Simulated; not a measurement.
Calculated with an electronic-structure code (gas phase, PBE0-D4/def2-TZVP geometries, no zero-point term in ΔE). CCSD(T)/CBS is the MP2 limit (def2-TZVPP, def2-QZVPP) plus CCSD(T) − MP2 in def2-TZVPP, frozen cores. This one scheme is used for every species. No spin–orbit coupling; open shells (•) take unrestricted orbitals. One conformer a species, not always the lowest.

Consider the homolysis of the Si–Si bond: `C[SiH](O)[SiH2]O` → `O[SiH2]`• + `C[SiH]O`•.

`C[SiH](O)[SiH2]O`:

```xyz
13

C     1.308    1.138   -1.267
Si   -0.229    0.794   -0.275
O    -1.420    0.272   -1.299
Si   -0.011   -0.944    1.297
O    -1.489   -1.694    1.118
H     1.100    1.882   -2.040
H     1.676    0.232   -1.752
H     2.100    1.533   -0.624
H    -0.644    2.051    0.417
H    -2.011   -0.385   -0.922
H     1.096   -1.901    0.992
H     0.194   -0.505    2.709
H    -1.670   -2.473    1.646
```

`O[SiH2]`•:

```xyz
5

O    -0.641    0.758    0.529
Si    0.230   -0.572    0.076
H    -1.502    0.877    0.126
H     0.337   -0.667   -1.415
H     1.576   -0.396    0.685
```

`C[SiH]O`•:

Z-matrix (Å, degrees):
```
C
Si 1 1.864
H 1 1.092 2 110.4
H 1 1.092 2 111.0 3 120.2
H 1 1.094 2 110.1 3 -119.8
O 2 1.657 1 106.3 3 177.5
H 2 1.502 1 111.0 3 57.7
H 6 0.958 2 117.0 1 -175.0
```

```csv
species,CCSD(T)/CBS(def2) energy (Eh)
`C[SiH](O)[SiH2]O`,-771.47293
`O[SiH2]`•,-366.03356
`C[SiH]O`•,-405.31213
```

(1) Work out ΔE.

Largest T1 diagnostic among the species: 0.015.

Answers

(1) ΔE = (-366.03356) + (-405.31213) − (-771.47293) = 0.12724 Eh = +334.1 kJ/mol.

From PBE to PBE0 (25 % exact exchange), in def2-TZVPP and without D4, ΔE moves by +7.2 kJ/mol. In def2-TZVPP, CCSD(T) changes the Hartree–Fock value by +86.1 kJ/mol (the triples alone add +5.6 kJ/mol) and MP2 changes it by +85.7 kJ/mol; breaking electron pairs costs correlation energy, which Hartree–Fock lacks.

Wall-clock times of runs on species here (5 to 13 atoms): PBE0-D4/def2-TZVPP single point (3 runs), 1.8 to 5.5 s each on 2 to 4 threads; CCSD(T)/def2-TZVPP single point (3 runs), 8.5 s to 4.4 min each on 2 to 4 threads, plus one NVIDIA H100 GPU for one of the runs; MP2/def2-QZVPP single point (2 runs), 11 to 26 s each on 2 to 4 threads; PBE0-D4/def2-TZVP vibrational analysis (2 runs), 35 s to 2.6 min each on 2 threads. They ran on AMD EPYC 7R13 or Arm Neoverse V2 (where recorded). Some hosts and some GPUs were shared with other jobs. The program was a development build.
